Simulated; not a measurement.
Molecular dynamics of CH5ClF2OSi

input.yaml

```yaml
crystal:
  periodic: [false, false, false]
  atoms:
    - { symbol: Si, position_ang: [-0.5187, 1.1733, 0.7188] }
    - { symbol: O, position_ang: [0.0384, -0.7666, 0.2885] }
    - { symbol: C, position_ang: [0.081, -1.2044, -1.0477] }
    - { symbol: F, position_ang: [-1.8447, 0.9734, -0.1663] }
    - { symbol: F, position_ang: [0.1844, 2.1956, -0.2744] }
    - { symbol: H, position_ang: [-1.0505, 1.3665, 2.0291] }
    - { symbol: H, position_ang: [1.1515, -0.5819, 0.8734] }
    - { symbol: Cl, position_ang: [1.7187, 0.8229, 1.7553] }
    - { symbol: H, position_ang: [0.2524, -2.2837, -1.0508] }
    - { symbol: H, position_ang: [0.8709, -0.7036, -1.6145] }
    - { symbol: H, position_ang: [-0.8834, -0.9916, -1.5114] }
magnetization:
  spin_polarized: true
basis:
  gaussian: { orbitals: STO-3G }
hamiltonian:
  xc: lda
md:
  timestep: 0.5
  n_steps: 150
  ensemble: nve
  temperature: 100.0
  initial_velocities: maxwell_boltzmann
  seed: 604958
```

Run as:

```bash
$ dft run input.yaml --threads 1 --pin off --max-ram 2048MiB --backend cpu --events-out ev --progress --plain --runs-dir out
```

It starts from a rough guess of a transition structure, not a stationary point.

Output, in part (one step line in 2, the closing report, with atoms numbered from 0):

```
md step     0: t =     0.00 fs  T =   100.0 K  F+E_penalty+E_count = -28517.27976337 eV  E_kin = 0.116334 eV  conserved = -28517.16342938 eV  (25 SCF iters)
md step     2: t =     1.00 fs  T =   130.0 K  F+E_penalty+E_count = -28517.31477988 eV  E_kin = 0.151255 eV  conserved = -28517.16352495 eV  (23 SCF iters)
md step     4: t =     2.00 fs  T =   234.4 K  F+E_penalty+E_count = -28517.43709012 eV  E_kin = 0.272677 eV  conserved = -28517.16441285 eV  (29 SCF iters)
md step     6: t =     3.00 fs  T =   366.2 K  F+E_penalty+E_count = -28517.59176534 eV  E_kin = 0.425965 eV  conserved = -28517.16580053 eV  (29 SCF iters)
md step     8: t =     4.00 fs  T =   454.7 K  F+E_penalty+E_count = -28517.69598601 eV  E_kin = 0.528990 eV  conserved = -28517.16699582 eV  (28 SCF iters)
md step    10: t =     5.00 fs  T =   445.5 K  F+E_penalty+E_count = -28517.68526256 eV  E_kin = 0.518228 eV  conserved = -28517.16703418 eV  (28 SCF iters)
md step    12: t =     6.00 fs  T =   355.3 K  F+E_penalty+E_count = -28517.57797052 eV  E_kin = 0.413376 eV  conserved = -28517.16459464 eV  (28 SCF iters)
md step    14: t =     7.00 fs  T =   312.1 K  F+E_penalty+E_count = -28517.52553838 eV  E_kin = 0.363087 eV  conserved = -28517.16245154 eV  (29 SCF iters)
md step    16: t =     8.00 fs  T =   406.2 K  F+E_penalty+E_count = -28517.63770454 eV  E_kin = 0.472601 eV  conserved = -28517.16510344 eV  (29 SCF iters)
md step    18: t =     9.00 fs  T =   521.4 K  F+E_penalty+E_count = -28517.77420393 eV  E_kin = 0.606535 eV  conserved = -28517.16766900 eV  (26 SCF iters)
md step    20: t =    10.00 fs  T =   526.3 K  F+E_penalty+E_count = -28517.77922003 eV  E_kin = 0.612315 eV  conserved = -28517.16690497 eV  (28 SCF iters)
md step    22: t =    11.00 fs  T =   438.5 K  F+E_penalty+E_count = -28517.67513702 eV  E_kin = 0.510099 eV  conserved = -28517.16503796 eV  (29 SCF iters)
md step    24: t =    12.00 fs  T =   342.0 K  F+E_penalty+E_count = -28517.56191171 eV  E_kin = 0.397840 eV  conserved = -28517.16407210 eV  (29 SCF iters)
md step    26: t =    13.00 fs  T =   286.6 K  F+E_penalty+E_count = -28517.49746721 eV  E_kin = 0.333369 eV  conserved = -28517.16409793 eV  (29 SCF iters)
md step    28: t =    14.00 fs  T =   275.4 K  F+E_penalty+E_count = -28517.48450487 eV  E_kin = 0.320343 eV  conserved = -28517.16416143 eV  (23 SCF iters)
md step    30: t =    15.00 fs  T =   305.4 K  F+E_penalty+E_count = -28517.51931540 eV  E_kin = 0.355292 eV  conserved = -28517.16402331 eV  (29 SCF iters)
md step    32: t =    16.00 fs  T =   380.4 K  F+E_penalty+E_count = -28517.60688250 eV  E_kin = 0.442589 eV  conserved = -28517.16429303 eV  (29 SCF iters)
md step    34: t =    17.00 fs  T =   483.6 K  F+E_penalty+E_count = -28517.72815296 eV  E_kin = 0.562605 eV  conserved = -28517.16554780 eV  (29 SCF iters)
md step    36: t =    18.00 fs  T =   553.9 K  F+E_penalty+E_count = -28517.81155519 eV  E_kin = 0.644339 eV  conserved = -28517.16721588 eV  (28 SCF iters)
md step    38: t =    19.00 fs  T =   526.2 K  F+E_penalty+E_count = -28517.77867228 eV  E_kin = 0.612140 eV  conserved = -28517.16653181 eV  (27 SCF iters)
md step    40: t =    20.00 fs  T =   453.4 K  F+E_penalty+E_count = -28517.69055818 eV  E_kin = 0.527403 eV  conserved = -28517.16315513 eV  (28 SCF iters)
md step    42: t =    21.00 fs  T =   482.9 K  F+E_penalty+E_count = -28517.72540077 eV  E_kin = 0.561735 eV  conserved = -28517.16366557 eV  (28 SCF iters)
md step    44: t =    22.00 fs  T =   597.0 K  F+E_penalty+E_count = -28517.86113737 eV  E_kin = 0.694484 eV  conserved = -28517.16665366 eV  (28 SCF iters)
md step    46: t =    23.00 fs  T =   654.0 K  F+E_penalty+E_count = -28517.92808091 eV  E_kin = 0.760827 eV  conserved = -28517.16725391 eV  (28 SCF iters)
md step    48: t =    24.00 fs  T =   602.5 K  F+E_penalty+E_count = -28517.86707478 eV  E_kin = 0.700912 eV  conserved = -28517.16616252 eV  (28 SCF iters)
md step    50: t =    25.00 fs  T =   485.3 K  F+E_penalty+E_count = -28517.72929322 eV  E_kin = 0.564556 eV  conserved = -28517.16473693 eV  (28 SCF iters)
md step    52: t =    26.00 fs  T =   372.8 K  F+E_penalty+E_count = -28517.59740374 eV  E_kin = 0.433640 eV  conserved = -28517.16376399 eV  (29 SCF iters)
md step    54: t =    27.00 fs  T =   316.3 K  F+E_penalty+E_count = -28517.53156242 eV  E_kin = 0.367998 eV  conserved = -28517.16356486 eV  (22 SCF iters)
md step    56: t =    28.00 fs  T =   327.9 K  F+E_penalty+E_count = -28517.54552678 eV  E_kin = 0.381486 eV  conserved = -28517.16404042 eV  (22 SCF iters)
md step    58: t =    29.00 fs  T =   383.4 K  F+E_penalty+E_count = -28517.61092462 eV  E_kin = 0.446065 eV  conserved = -28517.16486003 eV  (28 SCF iters)
md step    60: t =    30.00 fs  T =   440.9 K  F+E_penalty+E_count = -28517.67863848 eV  E_kin = 0.512962 eV  conserved = -28517.16567675 eV  (27 SCF iters)
md step    62: t =    31.00 fs  T =   460.5 K  F+E_penalty+E_count = -28517.70206429 eV  E_kin = 0.535697 eV  conserved = -28517.16636687 eV  (27 SCF iters)
md step    64: t =    32.00 fs  T =   416.7 K  F+E_penalty+E_count = -28517.65106956 eV  E_kin = 0.484765 eV  conserved = -28517.16630500 eV  (26 SCF iters)
md step    66: t =    33.00 fs  T =   335.0 K  F+E_penalty+E_count = -28517.55384463 eV  E_kin = 0.389738 eV  conserved = -28517.16410695 eV  (27 SCF iters)
md step    68: t =    34.00 fs  T =   322.6 K  F+E_penalty+E_count = -28517.53856954 eV  E_kin = 0.375297 eV  conserved = -28517.16327290 eV  (27 SCF iters)
md step    70: t =    35.00 fs  T =   410.0 K  F+E_penalty+E_count = -28517.64301584 eV  E_kin = 0.476973 eV  conserved = -28517.16604239 eV  (26 SCF iters)
md step    72: t =    36.00 fs  T =   476.1 K  F+E_penalty+E_count = -28517.72081033 eV  E_kin = 0.553887 eV  conserved = -28517.16692369 eV  (27 SCF iters)
md step    74: t =    37.00 fs  T =   459.9 K  F+E_penalty+E_count = -28517.70076878 eV  E_kin = 0.535042 eV  conserved = -28517.16572658 eV  (28 SCF iters)
md step    76: t =    38.00 fs  T =   402.1 K  F+E_penalty+E_count = -28517.63249495 eV  E_kin = 0.467772 eV  conserved = -28517.16472319 eV  (26 SCF iters)
md step    78: t =    39.00 fs  T =   349.6 K  F+E_penalty+E_count = -28517.57108172 eV  E_kin = 0.406725 eV  conserved = -28517.16435669 eV  (29 SCF iters)
md step    80: t =    40.00 fs  T =   324.1 K  F+E_penalty+E_count = -28517.54115288 eV  E_kin = 0.377040 eV  conserved = -28517.16411307 eV  (29 SCF iters)
md step    82: t =    41.00 fs  T =   340.3 K  F+E_penalty+E_count = -28517.55965841 eV  E_kin = 0.395847 eV  conserved = -28517.16381182 eV  (22 SCF iters)
md step    84: t =    42.00 fs  T =   411.1 K  F+E_penalty+E_count = -28517.64229281 eV  E_kin = 0.478201 eV  conserved = -28517.16409165 eV  (29 SCF iters)
md step    86: t =    43.00 fs  T =   519.5 K  F+E_penalty+E_count = -28517.76954521 eV  E_kin = 0.604317 eV  conserved = -28517.16522829 eV  (29 SCF iters)
md step    88: t =    44.00 fs  T =   608.3 K  F+E_penalty+E_count = -28517.87415095 eV  E_kin = 0.707644 eV  conserved = -28517.16650691 eV  (28 SCF iters)
md step    90: t =    45.00 fs  T =   616.4 K  F+E_penalty+E_count = -28517.88405508 eV  E_kin = 0.717081 eV  conserved = -28517.16697442 eV  (28 SCF iters)
md step    92: t =    46.00 fs  T =   533.1 K  F+E_penalty+E_count = -28517.78565587 eV  E_kin = 0.620184 eV  conserved = -28517.16547196 eV  (28 SCF iters)
md step    94: t =    47.00 fs  T =   444.3 K  F+E_penalty+E_count = -28517.67986680 eV  E_kin = 0.516833 eV  conserved = -28517.16303331 eV  (28 SCF iters)
md step    96: t =    48.00 fs  T =   460.5 K  F+E_penalty+E_count = -28517.69950365 eV  E_kin = 0.535671 eV  conserved = -28517.16383277 eV  (29 SCF iters)
md step    98: t =    49.00 fs  T =   547.2 K  F+E_penalty+E_count = -28517.80285565 eV  E_kin = 0.636557 eV  conserved = -28517.16629906 eV  (29 SCF iters)
md step   100: t =    50.00 fs  T =   586.5 K  F+E_penalty+E_count = -28517.84888379 eV  E_kin = 0.682306 eV  conserved = -28517.16657800 eV  (29 SCF iters)
md step   102: t =    51.00 fs  T =   548.2 K  F+E_penalty+E_count = -28517.80301990 eV  E_kin = 0.637685 eV  conserved = -28517.16533467 eV  (29 SCF iters)
md step   104: t =    52.00 fs  T =   481.1 K  F+E_penalty+E_count = -28517.72415932 eV  E_kin = 0.559716 eV  conserved = -28517.16444334 eV  (29 SCF iters)
md step   106: t =    53.00 fs  T =   427.3 K  F+E_penalty+E_count = -28517.66148951 eV  E_kin = 0.497072 eV  conserved = -28517.16441765 eV  (29 SCF iters)
md step   108: t =    54.00 fs  T =   390.3 K  F+E_penalty+E_count = -28517.61864138 eV  E_kin = 0.454051 eV  conserved = -28517.16459032 eV  (29 SCF iters)
md step   110: t =    55.00 fs  T =   362.6 K  F+E_penalty+E_count = -28517.58628536 eV  E_kin = 0.421799 eV  conserved = -28517.16448589 eV  (29 SCF iters)
md step   112: t =    56.00 fs  T =   348.8 K  F+E_penalty+E_count = -28517.57000012 eV  E_kin = 0.405777 eV  conserved = -28517.16422341 eV  (29 SCF iters)
md step   114: t =    57.00 fs  T =   361.5 K  F+E_penalty+E_count = -28517.58474406 eV  E_kin = 0.420584 eV  conserved = -28517.16416050 eV  (29 SCF iters)
md step   116: t =    58.00 fs  T =   403.0 K  F+E_penalty+E_count = -28517.63345116 eV  E_kin = 0.468871 eV  conserved = -28517.16458034 eV  (29 SCF iters)
md step   118: t =    59.00 fs  T =   451.5 K  F+E_penalty+E_count = -28517.69068103 eV  E_kin = 0.525236 eV  conserved = -28517.16544512 eV  (28 SCF iters)
md step   120: t =    60.00 fs  T =   465.0 K  F+E_penalty+E_count = -28517.70723748 eV  E_kin = 0.540975 eV  conserved = -28517.16626228 eV  (28 SCF iters)
md step   122: t =    61.00 fs  T =   409.8 K  F+E_penalty+E_count = -28517.64289561 eV  E_kin = 0.476717 eV  conserved = -28517.16617891 eV  (28 SCF iters)
md step   124: t =    62.00 fs  T =   303.0 K  F+E_penalty+E_count = -28517.51705058 eV  E_kin = 0.352466 eV  conserved = -28517.16458424 eV  (28 SCF iters)
md step   126: t =    63.00 fs  T =   230.8 K  F+E_penalty+E_count = -28517.43143121 eV  E_kin = 0.268443 eV  conserved = -28517.16298806 eV  (23 SCF iters)
md step   128: t =    64.00 fs  T =   266.8 K  F+E_penalty+E_count = -28517.47427536 eV  E_kin = 0.310345 eV  conserved = -28517.16393064 eV  (29 SCF iters)
md step   130: t =    65.00 fs  T =   368.8 K  F+E_penalty+E_count = -28517.59471064 eV  E_kin = 0.429018 eV  conserved = -28517.16569237 eV  (28 SCF iters)
md step   132: t =    66.00 fs  T =   447.1 K  F+E_penalty+E_count = -28517.68618026 eV  E_kin = 0.520096 eV  conserved = -28517.16608420 eV  (26 SCF iters)
md step   134: t =    67.00 fs  T =   468.0 K  F+E_penalty+E_count = -28517.71008933 eV  E_kin = 0.544466 eV  conserved = -28517.16562302 eV  (28 SCF iters)
md step   136: t =    68.00 fs  T =   445.8 K  F+E_penalty+E_count = -28517.68372791 eV  E_kin = 0.518602 eV  conserved = -28517.16512613 eV  (28 SCF iters)
md step   138: t =    69.00 fs  T =   403.6 K  F+E_penalty+E_count = -28517.63434702 eV  E_kin = 0.469566 eV  conserved = -28517.16478080 eV  (29 SCF iters)
md step   140: t =    70.00 fs  T =   360.4 K  F+E_penalty+E_count = -28517.58372609 eV  E_kin = 0.419256 eV  conserved = -28517.16446972 eV  (28 SCF iters)
md step   142: t =    71.00 fs  T =   333.0 K  F+E_penalty+E_count = -28517.55155380 eV  E_kin = 0.387350 eV  conserved = -28517.16420344 eV  (29 SCF iters)
md step   144: t =    72.00 fs  T =   334.7 K  F+E_penalty+E_count = -28517.55355195 eV  E_kin = 0.389371 eV  conserved = -28517.16418109 eV  (23 SCF iters)
md step   146: t =    73.00 fs  T =   366.9 K  F+E_penalty+E_count = -28517.59123198 eV  E_kin = 0.426829 eV  conserved = -28517.16440278 eV  (29 SCF iters)
md step   148: t =    74.00 fs  T =   417.9 K  F+E_penalty+E_count = -28517.65099417 eV  E_kin = 0.486191 eV  conserved = -28517.16480335 eV  (29 SCF iters)
md step   150: t =    75.00 fs  T =   466.1 K  F+E_penalty+E_count = -28517.70766887 eV  E_kin = 0.542286 eV  conserved = -28517.16538305 eV  (26 SCF iters)
Total energy: -28517.70768920 eV, -1048.0064275817 hartree
Atom 0 at    -0.640398     1.143013     0.636222 Å, force     0.832624    -1.889403     1.186899 eV/Å
Atom 1 at    -0.093222    -0.661373     0.561920 Å, force     0.047478     0.948145    -1.005600 eV/Å
Atom 2 at     0.088686    -0.896386    -0.956997 Å, force     1.024849    -1.111212     2.471173 eV/Å
Atom 3 at    -1.870268     0.822251    -0.331626 Å, force    -1.505482     0.092404    -0.859999 eV/Å
Atom 4 at     0.184400     2.184192    -0.237255 Å, force     0.786769     0.958199    -0.628354 eV/Å
Atom 5 at    -1.080674     1.491601     1.972813 Å, force     0.001588     0.028088     0.176652 eV/Å
Atom 6 at     0.949981    -0.417379     1.214056 Å, force    -0.234549     0.164992    -1.175012 eV/Å
Atom 7 at     1.885136     0.743287     1.719139 Å, force    -0.583346    -0.363319    -0.028315 eV/Å
Atom 8 at     0.179120    -2.000702    -1.128377 Å, force    -0.354694     0.503209     0.139586 eV/Å
Atom 9 at     1.044417    -0.452601    -1.241373 Å, force     0.612542     0.447164    -0.400987 eV/Å
Atom 10 at    -0.735091    -0.448012    -1.523376 Å, force    -0.627779     0.221734     0.123959 eV/Å
Dipole moment:    -0.686522    -0.208299    -0.522184 e Å
```

All steps were run. The conserved energy stayed within 0.39 meV per atom of its start (net change -0.18 meV per atom), so the integration is sound. The system heated up, since it started high on the potential surface and ran downhill. A run of 0.075 ps of so small a system gives no equilibrium averages. The orbitals stay closed-shell, which can raise the energy where a bond breaks towards radicals; this wasn't checked here. Limits of this set-up: minimal basis.

The step under study would form Si1–Cl8, O2–H7 and break Si1–O2, H7–Cl8. These pairs go: Si1–Cl8 2.49 → 2.78 Å, O2–H7 1.27 → 1.25 Å, Si1–O2 2.06 → 1.89 Å, H7–Cl8 1.75 → 1.57 Å. In the last frame they stand as before the step (other bonds may differ from the relaxed reactants and products). These pairs come and go: their bonding changes 16 times, last at 68 of 75 fs, so the outcome isn't settled. It ends as CH4F2OSi + ClH. Pairs count as bonded within 1.25 times the sum of covalent radii (0.12 Å more for H–H).

Last frame:

```xyz
11
Properties=species:S:1:pos:R:3
Si -0.640 1.143 0.636
O -0.093 -0.661 0.562
C 0.089 -0.896 -0.957
F -1.870 0.822 -0.332
F 0.184 2.184 -0.237
H -1.081 1.492 1.973
H 0.950 -0.417 1.214
Cl 1.885 0.743 1.719
H 0.179 -2.001 -1.128
H 1.044 -0.453 -1.241
H -0.735 -0.448 -1.523
```

The run took 5.6 min on 1 thread of Intel(R) Xeon(R) Platinum 8375C CPU @ 2.90GHz (Ice Lake), with other jobs on the host, peak memory 0.13 GiB.
